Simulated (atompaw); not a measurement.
# Cu: PAW (atompaw) pseudisation with PBE, scalar-relativistic reference atom.

The input file (atompaw 4.2.0.5):

```
Cu 29
GGA-PBE scalarrelativistic loggrid 1500 logderivrange -10 5 376
4 4 3 0 0 0
4 0 1
4 1 0
0 0 0
c
c
v
v
c
v
v
v
2
1.45 1.25 1.25 0.95
n
n
y
1.55
n
custom polynom2 7 10 vanderbiltortho sinc
3 0.5 troulliermartins
1.15
1.10
1.10
1.45
1.45
1.05
PWSCFOUT
UPFDX 0.0125d0 UPFXMIN -7.d0 UPFZMESH 29.d0
END
```

Command:

```bash
atompaw < Cu.input > Cu.log
```

Resulting log (summary file):

```
Completed calculations for Cu (AE)

 Exchange-correlation type: GGA, Perdew-Burke-Ernzerhof

 Radial integration grid is logarithmic
 r0 =   2.8831811E-04 h =   8.3612251E-03   n =      1500 rmax =   8.0000000E+01

 Scalar relativistic calculation

 AEatom converged in  38 iterations
   nz     =  29.00
   delta  =       7.356348099159E-17

 All Electron Orbital energies:
  n  l      occupancy      energy
  1  0      2.0000000E+00 -6.5054903E+02
  2  0      2.0000000E+00 -7.8090464E+01
  3  0      2.0000000E+00 -8.4306053E+00
  4  0      1.0000000E+00 -3.3883346E-01
  2  1      6.0000000E+00 -6.7396579E+01
  3  1      6.0000000E+00 -5.3024977E+00
  4  1      0.0000000E+00 -5.1232740E-02
  3  2      1.0000000E+01 -3.7034877E-01

 Total energy
   Total                    :    -3309.69835494030622

 ---
 Completed calculations for Cu (SC)

 Exchange-correlation type: GGA, Perdew-Burke-Ernzerhof

 Radial integration grid is logarithmic
 r0 =   2.8831811E-04 h =   8.3612251E-03   n =      1500 rmax =   8.0000000E+01

 Scalar relativistic calculation

 SCatom converged in   1 iterations
   nz     =  29.00
   delta  =       6.677474238336E-17

 Valence Electron Orbital energies:
  n  l      occupancy      energy
   3  0      2.0000000E+00 -8.4306053E+00
   4  0      1.0000000E+00 -3.3883346E-01
   3  1      6.0000000E+00 -5.3024977E+00
   4  1      0.0000000E+00 -5.1232740E-02
   3  2      1.0000000E+01 -3.7034877E-01

 Total energy
   Total                    :    -3309.69835494210110
   Valence                  :     -486.61144221567326

 PAW parameters:
       lmax =            2
         rc =    1.4576209869395274
        irc =         1021
   rc_shape =    1.2539160165281618
    rc_vloc =    1.2539160165281618
    rc_core =   0.95149388145802449
   Vloc: Norm-conserving Troullier-Martins with l= 3;e=   5.0000E-01
   Projector type: improved polynomial pseudization + Vanderbilt ortho.
   Sinc^2 compensation charge shape zeroed at   1.2539E+00

 Number of basis functions     6
 No.   n  nodes  l      Energy         Cp coeff         Occ
  1    3    2    0   -0.8430605E+01  0.8514858E+00  0.2000000E+01
  2    4    3    0   -0.3388335E+00  0.1811620E+02  0.1000000E+01
  3    3    1    1   -0.5302498E+01  0.1857556E+01  0.6000000E+01
  4    4    2    1   -0.5123274E-01 -0.5265773E+02  0.0000000E+00
  5    3    0    2   -0.3703488E+00 -0.1475567E+01  0.1000000E+02
  6  999    1    2    0.1550000E+01 -0.9953175E-01  0.0000000E+00

 Eigenvalues of overlap operator (in the basis of projectors):
    1        1.61041290E+00
    2        2.14377404E+00
    3        1.66797245E+01
    4        2.15901917E+02
    5        1.37894040E+03
    6        3.29066397E+06

 Orbital leakage outside PAW augmentation regions
   orb  is_core?  %out_of_sphere
   1 0    T           0.00
   2 0    T           0.00
   3 0    F           1.41
   4 0    F          93.28
   2 1    T           0.00
   3 1    F           2.93
   4 1    F          98.79
   3 2    F          19.76

 Summary of PAW energies
   Total valence energy     :   -486.61244526074739
   Smooth energy            :     42.76970965504705
   One center               :   -529.38215491579444
   Smooth kinetic           :     46.04621844711327
   Vloc energy              :    -19.50915066935796
   Smooth exch-corr         :    -11.02330808376657
   One-center xc            :   -124.04392607663401
```

The run took about 4.9 s on one core of a shared server CPU.
